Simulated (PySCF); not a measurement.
## Correlation energy of Cm⁹¹⁺ (curium, charge +91)

Starting occupation: [He] 2s2 2p1, 2p3/2 with m_j = +3/2. Computed with PySCF 2.14 in an even-tempered Gaussian basis (16 s from 96 bohr⁻², ratio 2.4; 14 p from 120 bohr⁻², ratio 2.4; 5 d from 390 bohr⁻², ratio 2.6; 4 f from 590 bohr⁻², ratio 2.6), with X2C-1e with screened-nucleus spin-orbit coupling, Gaussian nucleus. Frozen: nothing; 5 electrons correlated; the 26 highest virtual spinors left out.

MP2 pair energies summed by pair of shells (mhartree):

| pair | energy | share (%) |
| --- | --- | --- |
| 2s1/2-2s1/2 | -201.75 | 52.9 |
| 1s1/2-1s1/2 | -88.20 | 23.1 |
| 2p3/2-2s1/2 | -45.18 | 11.9 |
| 1s1/2-2s1/2 | -36.29 | 9.5 |
| 1s1/2-2p3/2 | -9.68 | 2.5 |

Total MP2 correlation energy: -381.10 mhartree.

At this charge the one-electron X2C treatment keeps the bare 1/r₁₂, with no two-electron picture change or Breit term. That inflates the 1s pair energies well beyond their four-component values.
